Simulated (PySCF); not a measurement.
Ga(H)(OH)2(SH2) (GaH5O2S), SMILES S.[OH][GaH][OH] (of its parts, which are bonded in the computed structure), neutral, multiplicity 1. Heavy atoms are numbered as in [GaH:1]([OH:3])[OH:5].[SH2:7]. Hydrogens are named by the atom that carries them.

The structure is a stationary point at B3LYP-D3(BJ)/def2-SVP. The structure was generated by enumeration; whether it is a known compound was not checked. One conformer was computed; it need not be the lowest.

These are PySCF with PBE/def2-TZVP values and carry that method's errors.

ESP charges are fitted to the potential on shells at 1.4 to 2.0 van der Waals radii. Atomic charges (e), one atom of each kind:

```
atom         IAO  ESP fit  meta-Löwdin  Mulliken
---------  -----  -------  -----------  --------
Ga1 (GaH)   0.78     0.71         0.65      0.41
H on Ga1   -0.14    -0.17        -0.07     -0.07
O3 (OH)    -0.76    -0.73        -0.72     -0.53
H on O3     0.35     0.36         0.33      0.30
S7 (SH2)   -0.08    -0.20        -0.09     -0.27
H on S7     0.13     0.17         0.14      0.20
```
